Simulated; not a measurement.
The numbers below are computed, except where a source is named.
Ionisation ladder of rubidium, from Rb to Rb8+. Each ion is in the ground configuration listed by NIST, and IE = E(next ion) - E(this ion). Level of theory: Dirac Kohn-Sham, PBEsol, spin-unpolarised, spherical densities, point nucleus; open shells fill j = l - 1/2 first (a radial shooting solver on a logarithmic mesh with Libxc functionals).

| species | configuration | E (hartree) | IE, Delta-SCF (eV) | -e(HOMO) (eV) | HOMO | <r> HOMO (bohr) | IE, NIST (eV) | kind | error (eV) |
|---|---|---|---|---|---|---|---|---|---|
| Rb | [Kr] 5s1 | -2979.59921 | 4.069 | 2.222 | 5s1/2 | 5.25 | 4.177 | exp. | -0.108 |
| Rb+ | [Kr] | -2979.44968 | 27.281 | 21.350 | 4p3/2 | 1.73 | 27.290 | exp. | -0.008 |
| Rb2+ | [Ar] 3d10 4s2 4p5 | -2978.44711 | 39.785 | 33.380 | 4p3/2 | 1.65 | 39.247 | semi-emp. | +0.538 |
| Rb3+ | [Ar] 3d10 4s2 4p4 | -2976.98506 | 53.137 | 46.330 | 4p3/2 | 1.58 | 52.2 | semi-emp. | +0.937 |
| Rb4+ | [Ar] 3d10 4s2 4p3 | -2975.03230 | 67.217 | 60.065 | 4p3/2 | 1.52 | 68.4 | theory | -1.223 |
| Rb5+ | [Ar] 3d10 4s2 4p2 | -2972.56213 | 83.315 | 75.763 | 4p1/2 | 1.45 | 83 | theory | +0.415 |
| Rb6+ | [Ar] 3d10 4s2 4p1 | -2969.50035 | 98.735 | 90.953 | 4p1/2 | 1.41 | 98.67 | semi-emp. | +0.065 |
| Rb7+ | [Ar] 3d10 4s2 | -2965.87192 | 134.04 | 125.50 | 4s1/2 | 1.27 | 132.8 | semi-emp. | +1.2 |
| Rb8+ | [Ar] 3d10 4s1 | -2960.94616 | 151.26 | 142.60 | 4s1/2 | 1.25 | 150.63 | exp. | +0.6 |

Reference values: NIST Atomic Spectra Database (exp. = measured, semi-emp. = semi-empirical, theory = theoretical value adopted there). Errors are taken from the NIST values before rounding. The ionisation energy per charge of the ion left behind rises most, in proportion, at Rb+ ([Kr]), from 4.069 to 13.641 eV. Against the entries that are not theoretical the mean signed error is +0.3 % and the largest -2.6 %. Spin polarisation and multiplet splitting are left out, so open shells lie too high by an amount that depends on their filling.

Beside tabulated values, note that spin-unpolarised runs miss the spin-polarisation part of the exchange energy of open shells.

Time and hardware: 10 timed runs behind this took 0.09 to 3.5 s of wall time each (median 0.11 s), on one thread (processor not recorded).
